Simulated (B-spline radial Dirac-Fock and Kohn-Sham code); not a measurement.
# Electron momentum distribution of Cm⁵⁺: Compton profiles

System: the Cm⁵⁺ ion, configuration [Rn] 5f5, inside a Watson sphere of charge -5 and radius 1.8 Å (a model of the Madelung potential; inside it an electron's potential energy is raised by 40.0 eV).

Input file task.json (cfg lists n, l and occupation; rrms is the nuclear radius in fm):

```json
{"items": [{
  "Z": 96,
  "q": 5,
  "cfg": [[1, 0, 2], [2, 0, 2], [2, 1, 6], [3, 0, 2], [3, 1, 6], [3, 2, 10], [4, 0, 2], [4, 1, 6], [4, 2, 10], [4, 3, 14], [5, 0, 2], [5, 1, 6], [5, 2, 10], [5, 3, 5], [6, 0, 2], [6, 1, 6]],
  "A": 247,
  "rrms": 5.8153,
  "watson": [-5, 1.8],
  "do": ["scatter"],
  "s": [0.0, 0.09, 0.11, 0.13, 0.16, 0.19, 0.24, 0.29, 0.35, 0.43, 0.52, 0.64, 0.77, 0.94, 1.15, 1.4, 1.7, 2.08, 2.53, 3.08, 3.75, 4.57, 5.57],
  "pz": [0, 0.1, 0.14, 0.19, 0.26, 0.35, 0.48, 0.65, 0.89, 1.2, 1.7, 2.3, 3.1, 4.3, 5.8, 8.0, 11.0, 15.0, 20.0, 28.0, 38.0],
  "hv_scatter": [1000, 2000, 8047.8, 30000, 50000, 100000, 500000, 1000000]
}]}
```

Launch: `python xray_run.py task.json out`

Model: the impulse approximation on relativistic Hartree-Fock (Dirac-Fock) wave functions, averaged over the configuration. Program: a radial atomic solver. pz is in atomic units of momentum; subshell profiles are per electron, for a selection of subshells; open shells are spread over both j values by their weights.

```tsv
pz	J total	J 4p1/2	J 5d3/2	J 5d5/2	J 6p3/2
0.65	8.350	0.0672	0.130	0.134	0.327
0.89	7.781	0.0671	0.130	0.134	0.268
1.2	6.961	0.0670	0.129	0.133	0.172
1.7	5.889	0.0666	0.124	0.127	0.0590
2.3	5.056	0.0655	0.110	0.111	0.0233
3.1	4.077	0.0624	0.0782	0.0763	0.0209
4.3	2.881	0.0537	0.0325	0.0296	0.00799
5.8	2.159	0.0382	0.00871	0.00795	0.00236
8	1.578	0.0175	0.00564	0.00575	0.00185
11	0.9894	0.00588	0.00338	0.00309	0.000436
15	0.5751	0.00477	0.000751	0.000660	0.000239
20	0.3311	0.00307	0.000404	0.000419	0.000131
28	0.1587	0.000616	0.000289	0.000273	2.17e-05
38	0.07492	0.000273	9.79e-05	8.33e-05	1.62e-05
```

Question: What is the peak value J(0), and which subshell contributes most to it?

Answer: J(0) = 8.986. The 6p3/2 subshell gives the largest part, 16 %.

Mean momentum ⟨p⟩ by subshell (a.u.): 1s1/2 121, 2s1/2 43.0, 2p1/2 55.5, 2p3/2 43.5, 3s1/2 21.1, 3p1/2 25.1, 3p3/2 21.5, 3d3/2 25.8, 3d5/2 24.8, 4s1/2 11.3, 4p1/2 12.8, 4p3/2 11.3, 4d3/2 12.7, 4d5/2 12.3, 4f5/2 13.5, 4f7/2 13.3, 5s1/2 5.78, 5p1/2 6.23, 5p3/2 5.54, 5d3/2 5.67, 5d5/2 5.47, 5f5/2 4.65, 5f7/2 4.56, 6s1/2 2.59, 6p1/2 2.69, 6p3/2 2.34.

Values without a named source are computed, but for edge energies of neutral atoms, which are taken from tables.
